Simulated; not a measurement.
Consider the formal exchange of groups at a C–C bond: `CCCCCCCCO` + `CCCCS` → `CCCCCCCCCCS` + `CCO`.

Program: an electronic-structure code. Geometries: PBE0-D4/def2-TZVP. ΔE: electronic, gas phase. CCSD(T)/CBS adds triple-zeta CCSD(T) − MP2 to the extrapolated MP2 energy (def2 sets, frozen cores). DFT in def2-TZVPP. Each species was taken in one conformer, which may not be the lowest.

| level | ΔE (kJ/mol) |
| --- | --- |
| B2PLYP | -5.9 |
| r2SCAN | -5.3 |
| CCSD/def2-TZVPP | -5.5 |
| CCSD(T)/def2-TZVPP | -5.1 |

Problem. What does CCSD(T)/CBS give? (An estimate is asked.)

Solution. Computed: -6.0 kJ/mol. The listed levels differ from it by 0.1, 0.7, 0.5, 0.9 kJ/mol.

Largest T1 diagnostic among the species: 0.009.

CCSD(T)/CBS has its own doubt, a few kJ/mol and more with outer-core shells, so smaller differences from it don't rank the levels.

Wall times of runs on species here: PBE0-D4/def2-TZVP vibrational analysis (2 runs), 63 s to 4.7 min each. They ran on 2 to 4 threads of Arm Neoverse V1 (where recorded). Some shared hosts; development build.
